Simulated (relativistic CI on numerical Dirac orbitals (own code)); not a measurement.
# Level scheme of U32+

These numbers are calculated, not measured: Dirac-Coulomb-Breit CI, KLI orbitals optimised for each configuration, model QED, unscaled Slater integrals (own radial code, finite nucleus).

Configuration list (outside the closed core [Ar] 3d10 4s2): 4p⁶4d¹⁰4f¹⁴, 4p⁶4d¹⁰4f¹³5s, 4p⁶4d¹⁰4f¹²5s², 4p⁶4d¹⁰4f¹³5p, 4p⁶4d¹⁰4f¹²5s5p, 4p⁶4d¹⁰4f¹²5p², 4p⁶4d¹⁰4f¹³5d, 4p⁶4d¹⁰4f¹²5s5d, 4p⁶4d⁹4f¹³5s², 4p⁶4d⁹4f¹⁴5s, 4p⁶4d¹⁰4f¹²5p5d, 4p⁶4d¹⁰4f¹³5f, 4p⁶4d⁹4f¹³5s5p, 4p⁶4d¹⁰4f¹³6s, 4p⁶4d¹⁰4f¹²5d², 4p⁶4d⁹4f¹⁴5p, 4p⁶4d¹⁰4f¹³6p, 4p⁶4d¹⁰4f¹³5g, 4p⁶4d⁹4f¹³5p², 4p⁶4d⁹4f¹³5s5d, 4p⁶4d¹⁰4f¹³6d, 4p⁶4d⁸4f¹⁴5s², 4p⁵4d¹⁰4f¹³5s², 4p⁶4d⁹4f¹⁴5d, 4p⁶4d⁹4f¹³5p5d, 4p⁶4d¹⁰4f¹³6f, 4p⁶4d¹⁰4f¹³7s, 4p⁶4d⁸4f¹⁴5s5p, 4p⁵4d¹⁰4f¹³5s5p, 4p⁵4d¹⁰4f¹⁴5s, 4p⁶4d¹⁰4f¹³7p, 4p⁶4d⁹4f¹³5d², 4p⁶4d⁹4f¹⁴5f, 4p⁶4d⁸4f¹⁴5p², 4p⁵4d¹⁰4f¹³5p², 4p⁶4d⁸4f¹⁴5s5d. Levels of other configurations are missing.

```tsv
No.	Configuration	Term	J	E (Ry)	%	Next component (%)	jj configuration (%)
1	4p⁶4d¹⁰4f¹⁴	¹S	0	0.0000	100		closed (100)
2	4p⁶4d¹⁰4f¹³5s	³F°	4	11.4864	100		4f7/2^7 5s (100)
3	4p⁶4d¹⁰4f¹³5s	³F°	3	11.5493	50	50 ¹F°	4f7/2^7 5s (99)
4	4p⁶4d¹⁰4f¹³5s	³F°	2	12.3226	100		4f5/2^5 4f7/2^8 5s (100)
5	4p⁶4d¹⁰4f¹³5s	¹F°	3	12.3786	50	50 ³F°	4f5/2^5 4f7/2^8 5s (99)
6	4p⁶4d¹⁰4f¹³5p	³D	3	16.5448	58	27 ³F	4f7/2^7 5p1/2 (100)
7	4p⁶4d¹⁰4f¹³5p	³G	4	16.5928	43	34 ¹G	4f7/2^7 5p1/2 (100)
8	4p⁶4d¹⁰4f¹³5p	³G	3	17.3925	75	17 ¹F	4f5/2^5 4f7/2^8 5p1/2 (100)
9	4p⁶4d¹⁰4f¹³5p	³F	2	17.4842	42	33 ¹D	4f5/2^5 4f7/2^8 5p1/2 (100)
10	4p⁶4d¹⁰4f¹³5p	³G	5	22.0294	100		4f7/2^7 5p3/2 (100)
11	4p⁶4d¹⁰4f¹³5p	¹D	2	22.0523	52	47 ³D	4f7/2^7 5p3/2 (98)
12	4p⁶4d¹⁰4f¹³5p	¹F	3	22.1595	43	38 ³D	4f7/2^7 5p3/2 (100)
13	4p⁶4d¹⁰4f¹³5p	³F	4	22.2680	72	25 ¹G	4f7/2^7 5p3/2 (100)
14	4p⁶4d¹⁰4f¹³5p	³D	1	22.7529	100		4f5/2^5 4f7/2^8 5p3/2 (100)
15	4p⁶4d¹⁰4f¹³5p	³G	4	22.9189	53	42 ¹G	4f5/2^5 4f7/2^8 5p3/2 (100)
16	4p⁶4d¹⁰4f¹³5p	³F	2	23.0045	57	28 ³D	4f5/2^5 4f7/2^8 5p3/2 (98)
17	4p⁶4d¹⁰4f¹³5p	³F	3	23.0880	49	26 ¹F	4f5/2^5 4f7/2^8 5p3/2 (100)
18	4p⁶4d¹⁰4f¹²5s²	³H	6	23.5898	95	4 ¹I	4f7/2^6 (96)
19	4p⁶4d¹⁰4f¹²5s²	³F	4	23.7027	60	35 ¹G	4f7/2^6 (99)
20	4p⁶4d¹⁰4f¹²5s²	¹D	2	24.0954	52	27 ³F	4f7/2^6 (94)
21	4p⁶4d¹⁰4f¹²5s²	³H	5	24.3865	99		4f5/2^5 4f7/2^7 (99)
22	4p⁶4d¹⁰4f¹²5s²	³F	4	24.5170	35	35 ¹G	4f5/2^5 4f7/2^7 (98)
23	4p⁶4d¹⁰4f¹²5s²	³F	3	24.5537	99		4f5/2^5 4f7/2^7 (99)
24	4p⁶4d¹⁰4f¹²5s²	³P	0	24.7298	69	30 ¹S	4f7/2^6 (92)
25	4p⁶4d¹⁰4f¹²5s²	³P	2	24.9141	57	43 ³F	4f5/2^5 4f7/2^7 (87)
26	4p⁶4d¹⁰4f¹²5s²	¹I	6	25.0459	95	4 ³H	4f5/2^5 4f7/2^7 (96)
27	4p⁶4d¹⁰4f¹²5s²	³P	1	25.1675	99		4f5/2^5 4f7/2^7 (99)
28	4p⁶4d¹⁰4f¹²5s²	³H	4	25.2918	66	29 ¹G	4f5/2^4 4f7/2^8 (98)
29	4p⁶4d¹⁰4f¹²5s²	¹D	2	25.6710	48	30 ³F	4f5/2^4 4f7/2^8 (92)
30	4p⁶4d¹⁰4f¹²5s²	¹S	0	26.5673	69	30 ³P	4f5/2^4 4f7/2^8 (92)
31	4f¹²(3H)5s<4H>5p	⁵G°	6	28.0425	42	20 ⁵H°	4f7/2^6 5s 5p1/2 (96)
32	4p⁶4d¹⁰4f¹²5s5p	³G°	4	28.1696	21	20 ⁵D°	4f7/2^6 5s 5p1/2 (100)
33	4f¹²(3H)5s<4H>5p	³I°	7	28.4157	43	29 ⁵H°	4f7/2^6 5s 5p1/2 (95)
34	4f¹²(3H)5s<2H>5p	³I°	6	28.4332	27	22 ³H°	4f7/2^6 5s 5p1/2 (95)
35	4f¹²(3H)5s<2H>5p	³G°	5	28.4558	35	20 ³H°	4f7/2^6 5s 5p1/2 (94)
36	4f¹²(3F)5s<4F>5p	³G°	5	28.5342	37	17 ⁵F°	4f7/2^6 5s 5p1/2 (98)
37	4f¹²(3F)5s<2F>5p	³F°	3	28.5494	25	21 ³G°	4f7/2^6 5s 5p1/2 (97)
38	4p⁶4d¹⁰4f¹²5s5p	³F°	4	28.5528	23	22 ³H°	4f7/2^6 5s 5p1/2 (98)
39	4f¹²(1D)5s<2D>5p	³F°	2	28.5693	27	27 ³D°	4f7/2^6 5s 5p1/2 (94)
40	4f¹²(3H)5s<4H>5p	⁵I°	5	28.8836	28	20 ³G°	4f5/2^5 4f7/2^7 5s 5p1/2 (97)
41	4f¹²(1D)5s<2D>5p	³D°	1	28.9013	45	17 ³P°	4f7/2^6 5s 5p1/2 (91)
42	4f¹²(1D)5s<2D>5p	³F°	3	28.9253	26	21 ⁵G°	4f7/2^6 5s 5p1/2 (83)
43	4f¹²(1D)5s<2D>5p	³F°	2	28.9425	26	20 ³P°	4f7/2^6 5s 5p1/2 (92)
44	4f¹²(1G)5s<2G>5p	³G°	4	28.9851	23	13 ⁵G°	4f5/2^5 4f7/2^7 5s 5p1/2 (98)
45	4f¹²(3F)5s<4F>5p	⁵F°	3	29.0406	20	17 ³D°	4f5/2^5 4f7/2^7 5s 5p1/2 (86)
46	4f¹²(1S)5s<2S>5p	³P°	0	29.2001	51	44 ⁵D°	4f7/2^6 5s 5p1/2 (92)
47	4p⁶4d¹⁰4f¹²5s5p	³H°	5	29.2321	23	20 ³I°	4f5/2^5 4f7/2^7 5s 5p1/2 (97)
48	4f¹²(3H)5s<4H>5p	⁵I°	6	29.2388	31	26 ³I°	4f5/2^5 4f7/2^7 5s 5p1/2 (98)
49	4p⁶4d¹⁰4f¹²5s5p	³G°	4	29.2959	25	20 ³H°	4f5/2^5 4f7/2^7 5s 5p1/2 (98)
50	4f¹²(3F)5s<4F>5p	⁵F°	2	29.3145	27	19 ⁵D°	4f5/2^5 4f7/2^7 5s 5p1/2 (91)
51	4f¹²(1G)5s<2G>5p	³F°	4	29.3701	20	18 ¹G°	4f5/2^5 4f7/2^7 5s 5p1/2 (96)
52	4f¹²(3F)5s<4F>5p	³G°	5	29.3802	26	22 ³H°	4f5/2^5 4f7/2^7 5s 5p1/2 (98)
53	4f¹²(3H)5s<4H>5p	³G°	3	29.4167	26	21 ³D°	4f5/2^5 4f7/2^7 5s 5p1/2 (96)
54	4f¹²(3F)5s<4F>5p	⁵G°	4	29.4218	31	25 ³F°	4f5/2^5 4f7/2^7 5s 5p1/2 (98)
55	4f¹²(3F)5s<2F>5p	³G°	3	29.4233	28	22 ³F°	4f5/2^5 4f7/2^7 5s 5p1/2 (97)
56	4f¹²(3F)5s<2F>5p	³F°	2	29.5098	30	23 ¹D°	4f5/2^5 4f7/2^7 5s 5p1/2 (95)
57	4f¹²(3P)5s<4P>5p	⁵D°	1	29.5460	55	30 ³P°	4f7/2^6 5s 5p1/2 (70)
58	4f¹²(1I)5s<2I>5p	³K°	6	29.5468	42	29 ³I°	4f5/2^5 4f7/2^7 5s 5p1/2 (97)
59	4f¹²(3P)5s<4P>5p	⁵P°	1	29.6029	43	15 ³D°	4f5/2^5 4f7/2^7 5s 5p1/2 (77)
60	4p⁶4d¹⁰4f¹³5d	³P°	2	29.7525	20	15 4p⁶4d¹⁰4f¹²5s5p ³D°	4f5/2^5 4f7/2^7 5s 5p1/2 (59)
61	4f¹²(3P)5s<4P>5p	³D°	3	29.7737	25	21 ⁵D°	4f5/2^5 4f7/2^7 5s 5p1/2 (90)
62	4f¹²(1G)5s<2G>5p	³H°	4	29.7908	35	34 ⁵I°	4f5/2^4 4f7/2^8 5s 5p1/2 (96)
63	4f¹²(3P)5s<2P>5p	³P°	1	29.8289	33	18 ³S°	4f5/2^5 4f7/2^7 5s 5p1/2 (84)
64	4p⁶4d¹⁰4f¹³5d	³P°	2	29.8415	43	16 ³D°	4f7/2^7 5d3/2 (62)
65	4f¹²(1I)5s<2I>5p	³H°	6	29.8739	42	32 ³K°	4f5/2^5 4f7/2^7 5s 5p1/2 (95)
66	4f¹²(1I)5s<2I>5p	³I°	5	29.8953	22	20 ³H°	4f5/2^5 4f7/2^7 5s 5p1/2 (58)
67	4f¹²(1I)5s<2I>5p	³K°	7	29.9047	44	29 ³I°	4f5/2^5 4f7/2^7 5s 5p1/2 (95)
68	4p⁶4d¹⁰4f¹³5d	³H°	5	30.0431	32	23 ¹H°	4f7/2^7 5d3/2 (59)
69	4f¹²(3P)5s<2P>5p	³D°	1	30.0461	56	18 ⁵P°	4f5/2^5 4f7/2^7 5s 5p1/2 (96)
70	4f¹²(3P)5s<2P>5p	³P°	0	30.0503	50	27 ⁵D°	4f5/2^5 4f7/2^7 5s 5p1/2 (98)
```

Energies count from the lowest computed level; ° marks odd parity. Percentages are summed over parent terms; the parents shown are those of the largest component, closed shells are left out there, and <> holds an intermediate term. Filled j subshells are mostly left out of the jj labels.

The mean weight of the leading LS term, summed over parents, in these 70 levels is 48 %, and that of the leading jj configuration (from the same eigenvectors) 93 %, so the LS labels are nominal.

At this charge energies of transitions that change n are usually good to better than 1 %, and those within a shell (Δn = 0) to a few per cent.

LS names give the leading component of a level, which can be under half, so a name can repeat, a term be missing and a line seem to break the LS rules.

Cost: the run behind this needed 6.1 s of wall time on one thread (processor not recorded).
